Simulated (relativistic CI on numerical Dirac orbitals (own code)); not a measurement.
Method of calculation: Dirac-Coulomb-Breit CI, separate exchange-only KLI orbitals for each configuration, a model potential for QED, unscaled Slater integrals (own radial code, finite nucleus).

CI space (outside the closed core [Kr] 4d10 4f14): 5s²5p⁶5d⁶, 5s²5p⁶5d⁵5f, 5s²5p⁵5d⁷, 5s²5p⁶5d⁵6s, 5s²5p⁶5d⁵5g, 5s²5p⁵5d⁶5f, 5s5p⁶5d⁷, 5s²5p⁶5d⁵6p, 5s²5p⁶5d⁴5f6s, 5s²5p⁵5d⁶5g, 5s5p⁶5d⁶5f, 5s²5p⁶5d⁴6s6p, 5s²5p⁶5d⁵7s, 5s5p⁶5d⁶6s, 5p⁶5d⁷6p, 5s²5p⁶5d⁴6s², 5s²5p⁶5d³5f6s², 5s²5p⁶5d³5g6s², 5s²5p⁵5d⁴5f6s², 5p⁶5d⁸, 5p⁵5d⁹, 5p⁵5d⁸5f. Double excitations out of closed p, d and f shells are left out; levels of such configurations are missing from the list, as are those of other unlisted configurations, and high levels can miss mixing partners. These lack a partner that the ground configuration has and come out too high: 5s²5p⁵5d⁶5g.

At this charge energies of transitions that change n are usually good to better than 1 %, and those within a shell (Δn = 0) to a few per cent. Terms inside the open d or f shell come out 10 to 20 % too wide with unscaled integrals.

Outline of the computed level scheme of Lr XXX. Lowest level of each configuration: 5s²5p⁶5d⁶ ³F4 at 0.000 eV; 5s²5p⁵5d⁷ ⁵G°6 at 155.853 eV; 5s²5p⁶5d⁵5f ³F°2 at 167.197 eV.

Some strong electric-dipole decays among the lowest 45 levels: 5s²5p⁵5d⁷ ³P°1 → 5s²5p⁶5d⁶ ³P2 (3.3e+10 s⁻¹); 5s²5p⁵5d⁷ ³P°2 → 5s²5p⁶5d⁶ ³P2 (2.7e+10 s⁻¹); 5s²5p⁵5d⁷ ³F°4 → 5s²5p⁶5d⁶ ³F4 (2.4e+10 s⁻¹); 5s²5p⁵5d⁷ ³D°3 → 5s²5p⁶5d⁶ ³F4 (2.3e+10 s⁻¹); 5s²5p⁵5d⁷ ³G°5 → 5s²5p⁶5d⁶ ³F4 (1.5e+10 s⁻¹); 5s²5p⁵5d⁷ ³D°3 → 5s²5p⁶5d⁶ ³P2 (7.4e+09 s⁻¹); 5s²5p⁵5d⁷ ³G°5 → 5s²5p⁶5d⁶ ⁵D4 (2.6e+09 s⁻¹).

LS names give the leading component of a level, which can be under half, so a name can repeat, a term be missing and a line seem to break the LS rules.

Timing: the run behind this needed 19 s of wall time on one thread of Arm Neoverse V1. The host was shared with other jobs, which can slow a run.
